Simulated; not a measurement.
Pa XVI, configuration [Xe] 4f14 5d8 (the NIST ground configuration).

All-electron calculation, scalar-relativistic Kohn-Sham, PBE, spin-polarised, spherical densities, finite nucleus; open shells are filled with parallel spins first (spin-orbit coupling, left out, can overturn this in heavy ions); Fermi nuclear charge, rms radius 5.6995 fm. Program: a radial shooting solver on a logarithmic mesh with Libxc functionals.

Energy parts (eV):
| part | energy |
|---|---|
| total | -738105.83 |
| kinetic | 863363.00 |
| electron-nucleus | -1844118.75 |
| Hartree | 254974.85 |
| exchange-correlation | -12324.92 |

Orbitals (lengths in bohr, moments of r in powers of bohr; r(max) is where P^2 peaks):
orbital,occ.,eigenvalue (eV),<1/r>,<r^4>,r(max)
1s up,1,-113156.2,120.2,2.077e-07,0.008291
1s down,1,-113156.2,120.2,2.077e-07,0.008291
2s up,1,-21287.95,28.33,0.00002860,0.04913
2s down,1,-21287.50,28.33,0.00002860,0.04913
2p up,3,-17807.98,23.82,0.00002573,0.04184
2p down,3,-17807.59,23.82,0.00002573,0.04184
3s up,1,-5551.254,10.46,0.001009,0.1389
3s down,1,-5551.062,10.46,0.001009,0.1389
3p up,3,-4581.737,9.184,0.001193,0.1414
3p down,3,-4581.527,9.184,0.001193,0.1414
3d up,5,-3723.719,8.532,0.0009196,0.1155
3d down,5,-3723.379,8.532,0.0009195,0.1155
4s up,1,-1597.659,4.564,0.02045,0.3095
4s down,1,-1597.251,4.564,0.02045,0.3095
4p up,3,-1280.131,4.030,0.02819,0.3301
4p down,3,-1279.754,4.029,0.02817,0.3301
4d up,5,-954.9419,3.642,0.03544,0.3332
4d down,5,-954.4964,3.643,0.03537,0.3333
4f up,7,-608.7327,3.301,0.04102,0.2900
4f down,7,-608.2400,3.302,0.04082,0.2900
5s up,1,-546.1167,2.078,0.3514,0.6425
5s down,1,-544.0957,2.082,0.3500,0.6416
5p up,3,-445.6269,1.819,0.5423,0.7097
5p down,3,-443.3198,1.821,0.5418,0.7088
5d up,5,-335.9547,1.562,0.9277,0.7918
5d down,3,-333.5610,1.562,0.9325,0.7911

The highest occupied level is 5d down at -333.56 eV. Summed over all electrons, <r^2> = 16.38 bohr^2, which gives a Langevin (diamagnetic) susceptibility term of -13 x 10^-6 cm^3/mol. The electron density at the nucleus is 6.296e+06 e/bohr^3 (large components only). The density falls to 0.001 e/bohr^3 at r = 1.98 bohr. For comparison, the ionisation energy in NIST's Atomic Spectra Database is 342 eV (theoretical). In exact Kohn-Sham theory the highest level is minus the ionisation energy, but local and semilocal functionals leave it too shallow, through self-interaction and a potential that decays too fast; potentials with the right tail come closer. Spin moment in Bohr magnetons: 2. The spin density at the nucleus is -34.70 e/bohr^3 (1s -0.93, 2s -8.84, 3s 0.68, 4s 8.64, 5s -34.24).

Time and hardware: the calculation behind this needed 0.29 s of wall time on one thread (processor not recorded).
